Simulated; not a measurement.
Two members of one family (InSb nanocrystals, H-capped), computed with an electronic-structure code in the gas phase; def2 core potentials for In, Sb, no spin–orbit coupling. Binding counts from free atoms in the multiplicity of their measured ground term, without zero-point energy. The structures are stationary points that may keep the symmetry of their start.

First: In6Sb6H18, cut from wurtzite (singlet, charge 0, PBE-D4/def2-SVP geometry).

```
atom    x (Å)    y (Å)    z (Å)
 Sb1   2.1217  -1.0252   2.1588
 In2  -0.4738  -2.3469   2.1048
 In3  -0.8670   2.0912   3.1015
 Sb4  -2.2621  -0.1811   1.9534
 Sb5  -0.1644  -3.1143  -0.6882
 In6  -3.7601  -0.5666  -0.5034
 In7   2.8505   1.3060   0.5701
 Sb8   0.5162   2.8711   0.6709
 Sb9   2.5365  -0.1443  -1.9366
In10   0.0358  -1.2621  -2.9277
In11  -0.3358   3.2054  -2.0838
Sb12  -1.8353   0.7246  -2.2524
 H13   2.5943  -0.7706   3.7882
 H14   3.3045  -2.2374   1.8356
 H15  -0.5030  -3.7383   3.1495
 H16   0.3828   1.3703   4.0916
 H17  -2.0171   3.3188   3.5319
 H18  -3.3429  -0.6917   3.1956
 H19   1.2244  -4.1336  -0.7666
 H20  -1.2910  -4.3512  -1.0685
 H21  -3.5708  -2.2726  -0.8524
 H22  -5.2197   0.3723  -0.4496
 H23   4.5071   1.7663   0.8377
 H24   1.2656   4.3715   1.0692
 H25   3.6794  -1.4356  -1.9075
 H26   3.3109   0.7257  -3.1966
 H27   0.2663  -2.1051  -4.4332
 H28  -1.4275   4.5510  -2.1961
 H29   1.1108   2.8910  -3.0192
 H30  -2.6363   0.8116  -3.7772
```

| level | HOMO (eV) | LUMO (eV) | gap (eV) | binding per atom (eV) |
| --- | --- | --- | --- | --- |
| PBE-D4/def2-SVP | -5.82 | -2.62 | 3.20 | 2.15 |
| PBE-D4/def2-TZVP | -5.88 | -2.72 | 3.15 | 2.17 |
| PBE0-D4/def2-SVP | -6.68 | -1.92 | 4.75 | 2.14 |
| PBE0-D4/def2-TZVP | -6.70 | -1.99 | 4.71 | 2.16 |

Second: In7Sb7H20, cut from zinc blende (singlet, charge 0, PBE-D4/def2-SVP geometry).

```csv
atom,x (Å),y (Å),z (Å)
In1,2.240,0.496,-3.958
In2,-0.543,2.036,4.212
In3,2.655,-0.176,0.764
In4,-0.957,2.422,-0.953
In5,-2.360,-1.231,-3.722
In6,-1.805,-1.846,0.994
In7,1.365,-3.912,-1.941
Sb8,-1.197,3.439,1.800
Sb9,1.728,1.579,-1.255
Sb10,0.468,-1.742,-3.601
Sb11,2.026,1.118,3.333
Sb12,-1.950,-0.368,3.537
Sb13,0.935,-2.416,0.572
Sb14,-2.443,0.015,-1.042
H15,3.902,-0.016,-3.872
H16,1.523,1.685,-5.006
H17,-0.741,2.780,5.765
H18,4.371,-0.459,0.885
H19,-1.512,3.771,-1.907
H20,-2.698,0.102,-4.789
H21,-3.263,-2.702,-3.503
H22,-2.894,-3.181,1.263
H23,3.096,-4.072,-2.018
H24,0.161,-5.167,-1.866
H25,-0.414,4.967,1.945
H26,-2.777,4.070,2.068
H27,2.629,3.019,-0.966
H28,0.669,-2.486,-5.144
H29,3.096,2.437,3.618
H30,2.629,0.169,4.638
H31,-1.668,-1.436,4.860
H32,-3.591,-0.061,3.958
H33,1.357,-3.355,1.954
H34,-4.037,0.522,-0.623
```

Task: What does the change do? Estimate second minus first.

Result: 
```tsv
level	Δ HOMO (eV)	Δ LUMO (eV)	Δ gap (eV)	Δ binding per atom (eV)
PBE-D4/def2-SVP	0.19	-0.13	-0.32	0.01
PBE-D4/def2-TZVP	0.17	-0.13	-0.29	0.01
PBE0-D4/def2-SVP	0.18	-0.14	-0.32	0.00
PBE0-D4/def2-TZVP	0.15	-0.15	-0.30	0.00
```

Wall times with 30 to 34 atoms in the input: PBE-D4/def2-SVP single point (3 runs), 14 to 18 s each; PBE0-D4/def2-SVP single point (5 runs), 11 to 34 s each; PBE-D4/def2-TZVP single point (5 runs), 10 to 26 s each; PBE0-D4/def2-TZVP single point (5 runs), 14 to 40 s each; PBE-D4/def2-SVP relaxation (2 runs), 52 to 69 s each. They ran on one NVIDIA H100 GPU, with 2 threads of AMD EPYC 7R13. Launch command: `dft run in.yaml --threads 2 --pin off --events-out ev --progress --plain --max-ram 32768MiB --backend cuda --devices 0, --max-vram 18GiB`. The times give a sense of scale, and aren't a controlled comparison. The hosts and some GPUs were shared, and the program was a development build.
